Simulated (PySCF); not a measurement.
PySCF input for In(H)2(Me)(AsH3) (CH8AsIn), SMILES [AsH3].[CH3][InH2] (of its parts, which are bonded in the computed structure), neutral, multiplicity 1, TDA-PBE/def2-SVPD. Geometry: B3LYP-D3(BJ)/def2-SVP. The structure was generated by enumeration; whether it is a known compound was not checked. The def2 effective core potentials stand for the cores of In; spin–orbit coupling is left out.

```python
import numpy as np
from pyscf import gto, scf, dft, tdscf

mol = gto.M(
    atom='''
    In    0.35761908   -1.09459381   -0.00000000
    H     1.24487283   -1.07928578    1.50687954
    H     1.24487283   -1.07928578   -1.50687953
    C    -1.78383261   -1.57397777   -0.00000000
    H    -1.91105458   -2.66829303    0.00000000
    H    -2.27811520   -1.17243010   -0.89720468
    H    -2.27811520   -1.17243009    0.89720469
    As   -0.06836537    1.88652206   -0.00000000
    H    -0.83721959    2.56110987    1.12475866
    H    -0.83721959    2.56110986   -1.12475867
    H     1.08769635    2.87324022    0.00000000
    ''',
    basis='def2-SVPD',
    ecp={'In': 'def2-svp'},
    charge=0,
    spin=0,
    symmetry=True,
    max_memory=1600,
    verbose=4,
)
mf = dft.RKS(mol, xc='pbe').density_fit(auxbasis='def2-universal-jkfit')
mf.grids.level = 3
mf.conv_tol = 1e-9
mf.max_cycle = 100
mf.kernel()
mf.grids = dft.Grids(mol).set(level=1).build(with_non0tab=True)  # coarser grid for the response kernel
td = tdscf.TDA(mf)
td.singlet = True
td.nstates = 10
td.conv_tol = 1e-4
td.positive_eig_threshold = 1e-6
td.kernel(x0=td.get_init_guess(mf, 15))
td.analyze()
tt = tdscf.TDA(mf)
tt.singlet = False
tt.nstates = 4
tt.conv_tol = 1e-4
tt.positive_eig_threshold = 1e-6
tt.kernel(x0=tt.get_init_guess(mf, 9))
tt.analyze(verbose=3)
```

Program output:

```
PySCF version 2.14.0

[INPUT] verbose = 4
[INPUT] num. atoms = 11
[INPUT] num. electrons = 68
[INPUT] charge = 0
[INPUT] spin (= nelec alpha-beta = 2S) = 0
[INPUT] symmetry True subgroup None
[INPUT] Mole.unit = angstrom
[INPUT] Symbol           X                Y                Z      unit          X                Y                Z       unit  Magmom
[INPUT]  1 In     0.357619080000  -1.094593810000   0.000000000000 AA    0.675802118119  -2.068482518544   0.000000000000 Bohr   0.0
[INPUT]  2 H      1.244872830000  -1.079285780000   1.506879540000 AA    2.352468708612  -2.039554534338   2.847589633311 Bohr   0.0
[INPUT]  3 H      1.244872830000  -1.079285780000  -1.506879530000 AA    2.352468708612  -2.039554534338  -2.847589614413 Bohr   0.0
[INPUT]  4 C     -1.783832610000  -1.573977770000   0.000000000000 AA   -3.370955084968  -2.974386911454   0.000000000000 Bohr   0.0
[INPUT]  5 H     -1.911054580000  -2.668293030000   0.000000000000 AA   -3.611369765296  -5.042343046786   0.000000000000 Bohr   0.0
[INPUT]  6 H     -2.278115200000  -1.172430100000  -0.897204680000 AA   -4.305013808209  -2.215571789196  -1.695471122878 Bohr   0.0
[INPUT]  7 H     -2.278115200000  -1.172430090000   0.897204690000 AA   -4.305013808209  -2.215571770299   1.695471141775 Bohr   0.0
[INPUT]  8 As    -0.068365370000   1.886522060000   0.000000000000 AA   -0.129191825705   3.565010021350   0.000000000000 Bohr   0.0
[INPUT]  9 H     -0.837219590000   2.561109870000   1.124758660000 AA   -1.582115731221   4.839796229220   2.125485823633 Bohr   0.0
[INPUT] 10 H     -0.837219590000   2.561109860000  -1.124758670000 AA   -1.582115731221   4.839796210323  -2.125485842530 Bohr   0.0
[INPUT] 11 H      1.087696350000   2.873240220000   0.000000000000 AA    2.055448208189   5.429637105885   0.000000000000 Bohr   0.0

nuclear repulsion = 285.927939502957
point group symmetry = Cs
symmetry origin: [-1.96846465e-09 -3.14954359e-09  1.96846470e-10]
symmetry axis x: [ 1.00000000e+00  1.14182161e-10 -5.36344686e-11]
symmetry axis y: [ 1.14182161e-10 -1.00000000e+00  1.29260281e-10]
symmetry axis z: [5.36344686e-11 1.29260282e-10 1.00000000e+00]
num. orbitals of irrep A' = 98
num. orbitals of irrep A" = 56
number of shells = 66
number of NR pGTOs = 257
number of NR cGTOs = 154
basis = def2-SVPD
ecp = {'In': 'def2-svp'}


[settings echo left out]
init E= -2445.84960602069
HOMO (A') = -0.57134738521313  LUMO (A') = -0.49991026971043  gap/eV = 1.94390
cycle= 1 E= -2466.32715797008  delta_E= -20.5  |g|= 2.56  |ddm|= 14.3
HOMO (A") = -0.0156203864037121  LUMO (A') = 0.0352431198029926  gap/eV = 1.38407
cycle= 2 E= -2410.81959545319  delta_E= 55.5  |g|=  8.1  |ddm|= 53.1
HOMO (A") = -0.191263720795199  LUMO (A') = -0.188199522455462  gap/eV = 0.08338
cycle= 3 E= -2465.70403825192  delta_E= -54.9  |g|= 2.12  |ddm|= 52.7
HOMO (A') = -0.25213118067731  LUMO (A') = -0.118212082034109  gap/eV = 3.64412
cycle= 4 E= -2467.99239601957  delta_E= -2.29  |g|= 0.796  |ddm|= 4.41
HOMO (A") = -0.21290733882342  LUMO (A') = -0.0368928278391187  gap/eV = 4.78960
cycle= 5 E= -2468.06222056611  delta_E= -0.0698  |g|= 0.671  |ddm|= 2.76
HOMO (A') = -0.21885057626411  LUMO (A') = -0.0527786537943353  gap/eV = 4.51905
cycle= 6 E= -2468.15052047593  delta_E= -0.0883  |g|= 0.165  |ddm|= 1.01
HOMO (A') = -0.227916855849346  LUMO (A') = -0.0508630973280671  gap/eV = 4.81788
cycle= 7 E= -2468.1591378355  delta_E= -0.00862  |g|= 0.0735  |ddm|= 0.326
HOMO (A') = -0.221803242750778  LUMO (A') = -0.0508121755491526  gap/eV = 4.65290
cycle= 8 E= -2468.16052467249  delta_E= -0.00139  |g|= 0.0105  |ddm|= 0.0955
HOMO (A') = -0.222264966863288  LUMO (A') = -0.0515822970495406  gap/eV = 4.64451
cycle= 9 E= -2468.16054946161  delta_E= -2.48e-05  |g|= 0.00286  |ddm|= 0.0224
HOMO (A') = -0.222202173022517  LUMO (A') = -0.0513679918954277  gap/eV = 4.64863
cycle= 10 E= -2468.16055260353  delta_E= -3.14e-06  |g|= 0.000602  |ddm|= 0.00681
HOMO (A') = -0.222265161680222  LUMO (A') = -0.0513761366601382  gap/eV = 4.65013
cycle= 11 E= -2468.1605527594  delta_E= -1.56e-07  |g|= 0.000136  |ddm|= 0.00132
HOMO (A') = -0.222269517136747  LUMO (A') = -0.0513760464060177  gap/eV = 4.65025
cycle= 12 E= -2468.16055276703  delta_E= -7.63e-09  |g|= 3.15e-05  |ddm|= 0.000284
HOMO (A') = -0.222266155987954  LUMO (A') = -0.0513752647725937  gap/eV = 4.65018
cycle= 13 E= -2468.16055276744  delta_E= -4.08e-10  |g|= 7.07e-06  |ddm|= 6.53e-05
HOMO (A') = -0.22226701370318  LUMO (A') = -0.0513754742039104  gap/eV = 4.65020
Extra cycle  E= -2468.16055276743  delta_E= 8.64e-12  |g|= 7.91e-06  |ddm|= 2.58e-05
converged SCF energy = -2468.16055276743
tot grids = 40376
Overwritten attributes  positive_eig_threshold  of <class 'pyscf.tdscf.rks.TDA'>


******** <class 'pyscf.tdscf.rks.TDA'> for <class 'pyscf.df.df_jk.DFSymAdaptedRKS'> ********
nstates = 10 singlet
deg_eia_thresh = 1.000e-03
wfnsym = None
conv_tol = 0.0001
eigh lindep = 1e-12
eigh level_shift = 0
eigh max_cycle = 100


Excitation energies (eV)
[4.71990664 5.02365519 5.12952041 5.1432827  5.30648189 5.47331928
 5.6582552  5.91326782 6.44067887 6.48894615]

** Singlet excitation energies and oscillator strengths **
Excited State   1:   A'      4.71991 eV    262.68 nm  f=0.0007
      34 -> 35        0.70526
Excited State   2:   A"      5.02366 eV    246.80 nm  f=0.0002
      33 -> 35        0.68991
      34 -> 37        0.14424
Excited State   3:   A"      5.12952 eV    241.71 nm  f=0.0002
      33 -> 35        0.14285
      34 -> 37       -0.69056
Excited State   4:   A'      5.14328 eV    241.06 nm  f=0.0297
      34 -> 36        0.68577
      34 -> 39        0.12369
Excited State   5:   A"      5.30648 eV    233.65 nm  f=0.0001
      33 -> 36       -0.70617
Excited State   6:   A'      5.47332 eV    226.52 nm  f=0.0215
      32 -> 35       -0.12944
      33 -> 37        0.67825
      34 -> 38        0.10251
Excited State   7:   A'      5.65826 eV    219.12 nm  f=0.0003
      34 -> 38       -0.69333
Excited State   8:   A"      5.91327 eV    209.67 nm  f=0.0282
      33 -> 38        0.70185
Excited State   9:   A'      6.44068 eV    192.50 nm  f=0.0444
      34 -> 39       -0.51863
      34 -> 40        0.43868
Excited State  10:   A'      6.48895 eV    191.07 nm  f=0.5795
      32 -> 35       -0.64173
      32 -> 38       -0.15834
      33 -> 37       -0.11032

** Transition electric dipole moments (AU) **
state          X           Y           Z        Dip. S.      Osc.
  1         0.0318     -0.0718     -0.0000      0.0062      0.0007
  2         0.0000     -0.0000     -0.0390      0.0015      0.0002
  3         0.0000     -0.0000     -0.0389      0.0015      0.0002
  4        -0.3046     -0.3776      0.0000      0.2354      0.0297
  5         0.0000     -0.0000      0.0285      0.0008      0.0001
  6        -0.0197      0.4004     -0.0000      0.1607      0.0215
  7         0.0332     -0.0344     -0.0000      0.0023      0.0003
  8         0.0000     -0.0000      0.4416      0.1950      0.0282
  9        -0.5189     -0.1112     -0.0000      0.2816      0.0444
 10         0.0732     -1.9079      0.0000      3.6454      0.5795

WARN: ECP detected. Skipping calculation of transition velocity and magnetic dipole moments, which have not yet been implemented.



******** <class 'pyscf.tdscf.rks.TDA'> for <class 'pyscf.df.df_jk.DFSymAdaptedRKS'> ********
nstates = 4 triplet
deg_eia_thresh = 1.000e-03
wfnsym = None
conv_tol = 0.0001
eigh lindep = 1e-12
eigh level_shift = 0
eigh max_cycle = 100


Excitation energies (eV)
[4.53207365 4.74797733 4.92626529 5.08471561]

** Triplet excitation energies and oscillator strengths **
Excited State   1:   A'      4.53207 eV    273.57 nm  f=0.0000
Excited State   2:   A"      4.74798 eV    261.13 nm  f=0.0000
Excited State   3:   A'      4.92627 eV    251.68 nm  f=0.0000
Excited State   4:   A"      5.08472 eV    243.84 nm  f=0.0000
```

Self-consistency was reached.
